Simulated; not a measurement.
Consider the formal exchange of groups at a Zn–O bond: `CC(C)(C)[O][Zn][F]` + `COB(O)O` → `OB(O)[O][Zn][F]` + `COC(C)(C)C`.

Computed with an electronic-structure code on PBE0-D4/def2-TZVP structures; ΔE is electronic, products minus reactants. CBS: MP2 limit from def2 TZ/QZ plus the TZ coupled-cluster correction, frozen cores. Functionals use def2-TZVPP. Scalar relativity is left out up to krypton. Each species was taken in one conformer, which may not be the lowest.

`CC(C)(C)[O][Zn][F]`:

Cartesian coordinates in Å:
```
C 0.159 -1.725 0.389
C 0.061 -0.236 0.082
C -1.270 0.317 0.575
C 0.211 0.005 -1.415
O 1.129 0.377 0.781
Zn 1.414 2.116 0.722
F 1.800 3.814 0.745
H 1.124 -2.111 0.056
H -0.634 -2.284 -0.114
H 0.076 -1.890 1.464
H -2.118 -0.178 0.095
H -1.347 1.389 0.351
H -1.356 0.185 1.655
H 1.184 -0.351 -1.758
H 0.136 1.076 -1.641
H -0.568 -0.505 -1.988
```

`COB(O)O`:

Z-matrix (Å, degrees):
```
C
O 1 1.413
H 1 1.090 2 107.6
H 1 1.093 2 111.2 3 119.5
H 1 1.093 2 111.2 3 -119.5
B 2 1.361 1 120.2 3 -180.0
O 6 1.366 2 120.6 1 0.0
O 6 1.368 2 119.6 1 -180.0
H 7 0.959 6 111.8 2 180.0
H 8 0.960 6 111.8 2 0.0
```

`OB(O)[O][Zn][F]`:

Cartesian coordinates in Å:
```
O 0.625 -0.746 -1.783
B 0.127 -0.209 -0.628
O 0.758 -0.314 0.615
O -1.035 0.469 -0.638
Zn -1.474 1.073 0.982
F -2.044 1.730 2.488
H 1.456 -1.213 -1.698
H 1.587 -0.790 0.662
```

`COC(C)(C)C`:

```xyz
18

C    -1.991    0.693    0.003
O    -0.848    0.536   -0.789
C     0.299   -0.051   -0.174
C     0.802    0.809    0.980
C     1.330   -0.083   -1.288
C     0.001   -1.468    0.303
H    -2.746    1.159   -0.632
H    -1.821    1.347    0.867
H    -2.391   -0.263    0.363
H     0.955    1.838    0.645
H     0.105    0.816    1.820
H     1.755    0.423    1.349
H     1.525    0.929   -1.648
H     2.269   -0.517   -0.938
H     0.960   -0.678   -2.126
H     0.919   -1.952    0.642
H    -0.419   -2.061   -0.513
H    -0.702   -1.479    1.138
```

| level | ΔE (kJ/mol) |
| --- | --- |
| PBE0-D4 | -2.6 |
| r2SCANh | -2.0 |
| CCSD/def2-SVP | -2.9 |
| MP2/CBS(def2) | -4.2 |

(1) What does CCSD(T)/CBS give? (An estimate is asked.)

Largest T1 diagnostic among the species: 0.016.

Answers

(1) The calculation gave: -4.9 kJ/mol. The listed levels differ from it by 2.3, 2.9, 2.0, 0.7 kJ/mol.

From PBE to PBE0 (25 % exact exchange), in def2-TZVPP and without D4, ΔE moves by −4.5 kJ/mol. Leaving LDA and LC-ωPBE aside and taking each functional with its dispersion term where it has one, the values, not all of them listed here, spread over 10.8 kJ/mol, from PBE-QIDH to BLYP-D4.

Wall times of runs on species here (8 to 18 atoms): CCSD(T)/def2-SVP single point (2 runs), 1.7 to 2.9 s each on 2 to 4 threads, plus one NVIDIA H100 GPU for one of the runs; PBE0-D4/def2-TZVPP single point (4 runs), 1.5 to 4 s each on 2 to 4 threads, plus one NVIDIA H100 GPU for 2 of the runs; CCSD(T)/def2-TZVPP single point (2 runs), 9 to 78 s each on 2 to 4 threads, plus one NVIDIA H100 GPU for one of the runs; PBE0-D4/def2-TZVP vibrational analysis (3 runs), 72 s to 4.9 min each on 2 to 4 threads, plus one NVIDIA H100 GPU for one of the runs. They ran on AMD EPYC 7R13 or Arm Neoverse V2 (where recorded). Some hosts and some GPUs were shared with other jobs. The program was a development build.
